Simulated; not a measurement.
Problem. Species: Fl. Configuration: [Rn] 5f14 6d10 7s2 7p2 (a chosen configuration; the ground configuration is not known). All-electron calculation, scalar-relativistic Kohn-Sham, PBEsol, spin-polarised, spherical densities, finite nucleus; open shells are filled with parallel spins first (spin-orbit coupling, left out, can overturn this in heavy ions); Fermi nuclear charge, rms radius 6.1 fm (estimated from 0.836 A^(1/3) + 0.57 fm); hard spherical wall at 10 bohr. Program: a radial shooting solver on a logarithmic mesh with Libxc functionals. Some entries of the table are withheld. Estimate them.

orbital,occ.,eigenvalue (hartree),<r^2> (bohr^2),<1/r> (bohr^-1)
1s up,1,-7414.707,0.0001318,196.2
1s down,1,-7414.707,0.0001318,196.2
2s up,1,-1523.216,0.001912,46.31
2s down,1,-1523.216,0.001912,46.31
2p up,3,-1129.258,0.002035,32.16
2p down,3,-1129.258,0.002035,32.16
3s up,1,-410.0990,0.01250,16.40
3s down,1,-410.0988,0.01250,16.40
3p up,3,-305.2896,0.01526,12.60
3p down,3,-305.2894,0.01526,12.60
3d up,5,-244.0084,0.01310,11.29
3d down,5,-244.0083,0.01310,11.29
4s up,1,-118.2310,0.05578,7.156
4s down,1,-118.2307,0.05578,7.156
4p up,3,-84.34974,0.07161,5.740
4p down,3,-84.34945,0.07161,5.740
4d up,5,-61.06167,0.07735,5.121
4d down,5,-61.06138,0.07735,5.121
4f up,7,-39.76595,0.06957,4.755
4f down,7,-39.76568,0.06957,4.755
5s up,1,-31.26183,0.2135,3.399
5s down,1,-31.26133,0.2135,3.399
5p up,3,-19.92182,0.2898,2.751
5p down,3,-19.92134,0.2898,2.751
5d up,5,-11.38024,0.3702,2.352
5d down,5,-11.37961,0.3702,2.352
6s up,1,-5.96513,0.8669,1.562
6s down,1,-5.96383,0.8670,1.562
5f up,7,-3.60906,0.5240,1.925
5f down,7,-3.60820,0.5240,1.925
6p up,3,-2.84352,1.366,1.196
6p down,3,-2.84258,1.365,1.196
6d up,5,-0.62725,2.780,0.8353
6d down,5,-0.61921,2.713,0.8424
7s up,1,-0.57542,5.369,0.5865
7s down,1,-0.54865,5.204,0.5968
7p up,2,-0.13203,13.88,0.3565
7p down,0,-0.08586,13.88,0.3593
7d up,0,0.06782,(1),0.2031
7d down,0,0.11071,(2),0.2000
6f up,0,0.16040,41.08,0.1738
6f down,0,0.20264,41.65,0.1722

Solution. 
(1) 7d up <r^2> (bohr^2): 34.85
(2) 7d down <r^2> (bohr^2): 35.35

Run time: the run behind this took 0.5 s of wall time on one thread (processor not recorded).
